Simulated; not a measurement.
`[CH2][Si](O)(O)F` radical, relaxed with UKS PBE-D4/def2-SVP in the Gaussian-basis code of the program from a rough embedded geometry. The force threshold is 0.03 eV/Å; the program also tests the step.

The species carries charge 0 and has multiplicity 2.

Start:

```xyz
9

C    -0.871   -0.594    1.035
Si    0.075    0.053   -0.276
O     0.973   -1.104   -0.976
O     1.054    1.232    0.123
F    -0.912    0.645   -1.368
H    -2.005   -0.526    1.014
H    -0.426   -1.047    1.896
H     1.508   -0.810   -1.757
H     0.604    2.151    0.307
```

**Question.** By how much does the energy fall, and how many steps does the optimiser take? (Estimate.)

**Answer.** The program gave: 11.84 kcal/mol, in 13 steps, 2 of them rejected.

**Question.** Which bonds change most? (Estimate.)

**Answer.** The calculation gave: C1–Si2 from 1.741 to 1.836 Å; Si2–O4 from 1.584 to 1.672 Å; O4–H9 from 1.040 to 0.973 Å; Si2–F5 from 1.586 to 1.641 Å.

**Question.** Give the relaxed structure. (Best estimate.)

**Answer.** Computed: 
```xyz
9

C    -0.927   -0.638    1.052
Si    0.035    0.072   -0.342
O     0.981   -1.121   -0.995
O     1.063    1.329    0.056
F    -1.034    0.671   -1.432
H    -1.966   -0.338    1.270
H    -0.488   -1.367    1.753
H     1.700   -0.798   -1.567
H     0.636    2.190    0.206
```
